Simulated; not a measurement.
Consider the hydrogen abstraction from a C–H bond: `C[SiH](O)F` + H• → `[CH2][SiH](O)F`• + H₂.

Program: an electronic-structure code. Geometries: PBE0-D4/def2-TZVP. ΔE: electronic, gas phase. CCSD(T)/CBS is the MP2 limit (def2-TZVPP, def2-QZVPP) plus CCSD(T) − MP2 in def2-TZVPP, frozen cores. This one scheme is used for every species, atoms too. Functionals use def2-TZVPP. Open shells (•) are unrestricted, without spin–orbit coupling. Each species was taken in one conformer, which may not be the lowest.

```tsv
species	r2SCANh-D4 energy (Eh)
`C[SiH](O)F`	-505.77452
H•	-0.49990
`[CH2][SiH](O)F`•	-505.10884
H₂	-1.17099
```

Task: Work out ΔE.

Result: ΔE = (-505.10884) + (-1.17099) − (-505.77452) − (-0.49990) = -0.00541 Eh = -14.2 kJ/mol. CCSD(T)/CBS gives -4.4 kJ/mol.

Largest T1 diagnostic among the species: 0.012.

Leaving LDA and LC-ωPBE aside and taking each functional with its dispersion term where it has one, the values, not all of them listed here, spread over 23.5 kJ/mol, from BLYP-D4 to PBE-QIDH. LDA lies +19.7 kJ/mol from PBE without D4. From BLYP to BHLYP (50 % exact exchange), in def2-TZVPP and without D4, ΔE moves by +3.1 kJ/mol.

Wall times of runs on species here (2 to 9 atoms): CCSD(T)/def2-QZVPP single point, 0.15 s on 2 threads; CCSD(T)/def2-TZVPP single point (3 runs), 0.1 to 54 s each on 2 to 4 threads. The processor was Intel Xeon Platinum 8581C (where recorded). Some hosts were shared, so the times are rough. The program was a development build.
